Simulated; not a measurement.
Species: C3+. Configuration: [He] 2s1. Method: non-relativistic Kohn-Sham, LDA (Slater exchange, Perdew-Wang correlation), spin-polarised, spherical densities, point nucleus; open shells are filled with parallel spins first; computed with a radial shooting solver on a logarithmic mesh with Libxc functionals.

Unscreened Slater integrals over Kohn-Sham orbitals (eV). They are taken over the spin-up orbitals.

F0(2s,2s): 19.250
F0(2s,1s): 26.920
G0(2s,1s): 2.3745
F0(1s,1s): 94.618

The calculation behind this took 0.12 s of wall time on one thread (processor not recorded).
